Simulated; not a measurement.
Gas-phase electronic energies from the program, PBE0-D4/def2-TZVP geometries. CBS: MP2 limit from def2 TZ/QZ plus the TZ coupled-cluster correction, frozen cores. Elements past krypton have def2 core potentials. For Ge, Sn outer-core shells are correlated without core-valence functions, which leaves a few kJ/mol of doubt a bond. Scalar relativity is left out up to krypton. One conformer a species, not always the lowest.

`[F][Sn][N]([SiH3])[SiH3]` + `C[S][Ge][OH]` → `C[S][Sn][F]` + `[OH][Ge][N]([SiH3])[SiH3]`  (redistribution)

```json
{"species": "`[F][Sn][N]([SiH3])[SiH3]`", "CCSD/def2-TZVPP energy (Eh)": "-949.85383"}
{"species": "`C[S][Ge][OH]`", "CCSD/def2-TZVPP energy (Eh)": "-2588.92149"}
{"species": "`C[S][Sn][F]`", "CCSD/def2-TZVPP energy (Eh)": "-751.00983"}
{"species": "`[OH][Ge][N]([SiH3])[SiH3]`", "CCSD/def2-TZVPP energy (Eh)": "-2787.76771"}
```

Problem. Work out ΔE.

Solution. ΔE = (-751.00983) + (-2787.76771) − (-949.85383) − (-2588.92149) = -0.00222 Eh = -1.4 kcal/mol. CCSD(T)/CBS gives -1.2 kcal/mol.

Largest T1 diagnostic among the species: 0.016.

Wall-clock times of runs on species here: CCSD(T)/def2-TZVPP single point (4 runs), 3.7 s to 8.4 min each. They ran on 2 to 4 threads of various AMD EPYC and Arm Neoverse processors (where recorded), plus one NVIDIA H100 GPU for one of the runs. Some shared hosts and GPUs; development build.
